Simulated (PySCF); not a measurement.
C2H7FOSi2.
Cartesian coordinates in Å at the PBE0-D3(BJ)/def2-SVP level; atoms count from 1:
```xyz
13
C2H7FOSi2 angstrom
F      3.115    0.573    0.786
C      2.685    0.178   -0.412
C      1.446   -0.266   -0.601
Si     0.169   -0.383    0.756
O     -1.325   -0.562    0.054
Si    -2.556    0.200   -0.748
H      3.469    0.269   -1.173
H      1.197   -0.580   -1.620
H      0.409   -1.579    1.612
H      0.198    0.848    1.601
H     -2.773   -0.470   -2.064
H     -3.808    0.116    0.058
H     -2.219    1.639   -0.982
```

Method: PySCF, PBE0-D3(BJ)/def2-SVP geometry optimisation, gas phase.

Take the most abundant isotopes and a rigid rotor. The values belong to one conformer with, in the numbering `[F:1]/[CH:2]=[CH:3]\[SiH2:4][O:5][SiH3:6]`, C2–C3–Si4–O5 164°, C3–Si4–O5–Si6 -76°.

(1) Give the principal moments of inertia and the rotational constants in GHz.

(2) Classify the top.

(3) What does the inertial defect say?

(4) Give the other two planar moments, Paa and Pbb, and the rms extents of the mass along the axes.

(5) Which lines would a microwave search look for?

## Answers

(1) Ia = 73.80, Ib = 581.25, Ic = 614.53 u·Å²; 505379 MHz·u·Å²/I gives 6848, 869.5 and 822.4 MHz, that is A = 6.8476, B = 0.8695, C = 0.8224 GHz.

(2) A near-prolate asymmetric top: κ = (2 × 869.5 − 6848 − 822.4)/(6848 − 822.4) = -0.98.

(3) Not planar: Δ = Ic − Ia − Ib = -40.52 u·Å². For a rigid frame Δ = −2 Σ m c², so Σ m c² = 20.26 u·Å² lies off the ab plane: 7.24 from hydrogen and 13.02 from heavier atoms. The atom farthest from that plane is 1.56 Å away.

(4) Paa = Σ m a² = (Ib + Ic − Ia)/2 = 560.99 and Pbb = Σ m b² = (Ia + Ic − Ib)/2 = 53.54 u·Å². With the mass M = 122.00 u, the rms extents √(P/M) along a, b and c are 2.14, 0.66, 0.41 Å.

(5) The dipole components are |μa| = 0.23 D, |μb| = 1.51 D, |μc| = 0.24 D. Intensities carry the squares of the components, which stand as 0.02 : 1.00 : 0.03 (a : b : c). Some lines, for components of 0.1 D or more:

```tsv
type	branch	J(Ka,Kc)	MHz	lower level (cm⁻¹)
a	R	1(0,1) ← 0(0,0)	1692	0.000
a	R	2(1,2) ← 1(1,1)	3337	0.256
a	R	2(0,2) ← 1(0,1)	3383	0.056
a	R	2(1,1) ← 1(1,0)	3431	0.257
c	Q	2(1,2) ← 2(0,2)	5931	0.169
c	Q	1(1,1) ← 1(0,1)	5978	0.056
b	Q	1(1,0) ← 1(0,1)	6025	0.056
b	Q	2(1,1) ← 2(0,2)	6073	0.169
b	R	1(1,1) ← 0(0,0)	7670	0.000
c	R	1(1,0) ← 0(0,0)	7717	0.000
b	R	2(1,2) ← 1(0,1)	9315	0.056
c	R	2(1,1) ← 1(0,1)	9456	0.056
c	Q	2(2,1) ← 2(1,1)	17934	0.372
b	Q	2(2,0) ← 2(1,1)	17935	0.372
b	Q	2(2,1) ← 2(1,2)	18076	0.367
b	R	2(2,1) ← 1(1,0)	21365	0.257
c	R	2(2,0) ← 1(1,0)	21366	0.257
c	R	2(2,1) ← 1(1,1)	21412	0.256
b	R	2(2,0) ← 1(1,1)	21413	0.256
```

PBE0-D3(BJ)/def2-SVP frequencies: not computed here. These are rigid-rotor constants of the computed structure; measured ground-state constants (B0) also hold zero-point vibration. A rigid rotor knows nothing of internal rotation, which can split or shift real lines.

Time: 1.7 min; peak memory 0.53 GiB. Hardware: an Arm Neoverse V1 with one thread, no GPU, on a shared host. These figures are those of the optimisation.
